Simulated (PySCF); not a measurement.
InMe2(k2-BH4), C₂H₁₀BIn.
Geometry (PBE0-D3(BJ)/def2-SVP, Å), atoms numbered from 1 in this order:
```
atom  x, y, z in Å
In1    0.2519   -0.2038    0.1675
C2    -0.3429   -0.6686    2.1761
H3    -0.3380   -1.7561    2.3382
H4    -1.3543   -0.2785    2.3525
H5     0.3525   -0.2079    2.8928
C6     1.9200   -0.5535   -1.1372
H7     1.7086   -0.1104   -2.1198
H8     2.0959   -1.6326   -1.2546
H9     2.8299   -0.0969   -0.7214
B10   -1.4594    1.1175   -0.9506
H11   -2.4790    1.4158   -0.3650
H12   -1.3001    1.4790   -2.0974
H13   -1.4141   -0.1672   -0.9660
H14   -0.4905    1.6193   -0.2721
```

The calculation used PySCF 2.14.0, PBE0-D3(BJ)/def2-SVP geometry optimisation, gas phase, def2 core potentials past Kr.

Masses are those of the commonest isotopes; rigid-rotor values at the optimised geometry. 

Problem. What are A, B and C (MHz)?

Solution. Ia = 115.84, Ib = 138.37, Ic = 243.24 u·Å²; 505379 MHz·u·Å²/I gives A = 4363, B = 3652, C = 2078 MHz.

Problem. What kind of rotor is it?

Solution. An asymmetric top. Ray's parameter κ = (2B − A − C)/(A − C) = 0.378; −1 is the prolate and +1 the oblate limit.

Problem. What does the inertial defect say?

Solution. Not planar: Δ = Ic − Ia − Ib = -10.98 u·Å². For a rigid frame Δ = −2 Σ m c², so Σ m c² = 5.49 u·Å² lies off the ab plane, practically all of it from hydrogen. The atom farthest from that plane is 1.07 Å away.

Problem. List the rotational levels J(Ka,Kc) to J = 4 (K).

Solution. Above 0(0,0), as E/k:
J = 1: 1(0,1) 0.275, 1(1,1) 0.309, 1(1,0) 0.385
J = 2: 2(0,2) 0.774, 2(1,2) 0.784, 2(1,1) 1.010, 2(2,1) 1.113, 2(2,0) 1.163
J = 3: 3(0,3) 1.468, 3(1,3) 1.469, 3(1,2) 1.895, 3(2,2) 1.938, 3(2,1) 2.120, 3(3,1) 2.323, 3(3,0) 2.350
J = 4: 4(0,4) 2.357, 4(1,4) 2.357, 4(1,3) 2.983, 4(2,3) 2.993, 4(2,2) 3.374, 4(3,2) 3.483, 4(3,1) 3.614, 4(4,1) 3.944, 4(4,0) 3.957
The levels of one J sum to (2J + 1)J(J + 1)(A + B + C)/3.

Problem. Predict some low-J microwave lines.

Solution. The dipole components are |μa| = 0.03 D, |μb| = 3.56 D, |μc| = 0.01 D. Intensities carry the squares of the components, which stand as 0.00 : 1.00 : 0.00 (a : b : c). Some lines, for components of 0.1 D or more:

| type | branch | J(Ka,Kc) | MHz | lower level (cm⁻¹) |
| --- | --- | --- | --- | --- |
| b | Q | 1(1,0) ← 1(0,1) | 2285 | 0.191 |
| b | Q | 3(2,1) ← 3(1,2) | 4679 | 1.317 |
| b | R | 1(1,1) ← 0(0,0) | 6441 | 0.000 |
| b | Q | 2(2,1) ← 2(1,2) | 6855 | 0.545 |
| b | Q | 4(4,0) ← 4(3,1) | 7141 | 2.512 |
| b | Q | 3(3,1) ← 3(2,2) | 8028 | 1.347 |
| b | Q | 3(2,2) ← 3(1,3) | 9756 | 1.021 |
| b | Q | 4(2,3) ← 4(1,4) | 13250 | 1.639 |
| b | R | 3(0,3) ← 2(1,2) | 14255 | 0.545 |
| b | R | 2(2,1) ← 1(1,0) | 15166 | 0.267 |
| b | R | 3(1,2) ← 2(2,1) | 16309 | 0.773 |
| b | R | 4(0,4) ← 3(1,3) | 18502 | 1.021 |
| b | R | 3(2,1) ← 2(1,2) | 27844 | 0.545 |
| b | R | 4(2,2) ← 3(1,3) | 39680 | 1.021 |

PBE0-D3(BJ)/def2-SVP frequencies: not computed here. No vibrational averaging or centrifugal distortion is included, and the geometry carries the error of its method. A rigid rotor knows nothing of internal rotation, which can split or shift real lines. Quadrupole hyperfine structure (11B) is left out.

Timing: the PBE0-D3(BJ)/def2-SVP geometry optimisation behind this (14 atoms in its input) took 47 s (wall time) on one thread of Arm Neoverse V2, with a peak memory of 0.47 GiB. The host was shared, so the time is rough.
